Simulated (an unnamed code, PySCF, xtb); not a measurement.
Gas-phase reaction 5 R1 + R2 → P1 + P2 + P3 + 3 P4, each structure at its B3LYP-D3(BJ)/def2-SVP stationary point, reached from a drawn start (curvature not checked).
P1, CH4 (SMILES C) (charge 0, multiplicity 1):
```xyz
5

C      0.000     0.000     0.000
H      0.635     0.635     0.635
H     -0.635    -0.635     0.635
H      0.635    -0.635    -0.635
H     -0.635     0.635    -0.635
```
R1: H2 (SMILES [H][H]), charge 0, multiplicity 1.
P2, H2O (SMILES O) (charge 0, multiplicity 1):
```json
[
 {"atom": "O", "x (Å)": "0.0000", "y (Å)": "0.0000", "z (Å)": "0.4007"},
 {"atom": "H", "x (Å)": "0.0000", "y (Å)": "0.7570", "z (Å)": "-0.2004"},
 {"atom": "H", "x (Å)": "0.0000", "y (Å)": "-0.7570", "z (Å)": "-0.2004"}
]
```
P3: NH3 (SMILES N), charge 0, multiplicity 1.
P4: SiH4 (SMILES [SiH4]), charge 0, multiplicity 1.
R2: CH11NOSi3 (SMILES C[SiH](N[SiH3])O[SiH3]), charge 0, multiplicity 1.

P less R. No zero-point or thermal terms. One arrangement of each flexible species, with no search for the lowest.

Cores are frozen in the correlated methods. CBS(a, b) extrapolates the correlation energy as X⁻³ and adds the Hartree–Fock energy of set b.

Codes used: unnamed code (Gaussian orbitals); PySCF for the D3/D4 terms; xtb for the GFN methods. Each number belongs to the level named beside it.

The comparison value is 206.1 kJ/mol (MP2/CBS(cc-pV(T+d)Z, cc-pV(Q+d)Z) + ΔCCSD(T)/cc-pV(D+d)Z). It is a level with limits of its own, not the exact answer.

Q: Order these levels by how close they come to the comparison value for the reaction energy, closest first: HF/cc-pV(Q+d)Z, GFN2-xTB, GFN1-xTB, r2SCAN-D4/def2-TZVPP, B3LYP-D3(BJ)/def2-TZVPP. Give each level's value less the comparison value.

A: B3LYP-D3(BJ)/def2-TZVPP (-3.4 kJ/mol), r2SCAN-D4/def2-TZVPP (8.6 kJ/mol), HF/cc-pV(Q+d)Z (-58.1 kJ/mol), GFN2-xTB (-128.4 kJ/mol), GFN1-xTB (-131.5 kJ/mol)

The unnamed code is a first-principles code.
